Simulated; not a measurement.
Question: Charge is removed step by step from the 6d (averaged over the sub-levels emptied) level of Mt, starting from [Rn] 5f14 6d7 7s2. All-electron calculation, Dirac Kohn-Sham, PBE, spin-unpolarised, spherical densities, point nucleus; open shells are shared between the two j in proportion to 2j + 1. Program: a radial shooting solver on a logarithmic mesh with Libxc functionals. At the starting occupation the eigenvalue is -5.957 eV. Estimate the energy to remove one whole electron from this level, the eigenvalue at the end, and how far E(n) bends from a straight line.

Answer: Delta-SCF 10.482 eV; final eigenvalue -15.242 eV; the deviation from the straight line is -1.162 eV at 0.5 electron removed, the largest on the grid computed. Slater's transition state (half an electron removed) gives 10.423 eV. Integrating minus the eigenvalue over the occupation (Janak's theorem) gives 10.482 eV. The mean slope of the eigenvalue, de/dn, is 9.29 eV per electron.

Run times: 11 timed runs behind this took 0.24 to 0.27 s of wall time each (median 0.25 s), on one thread (processor not recorded).
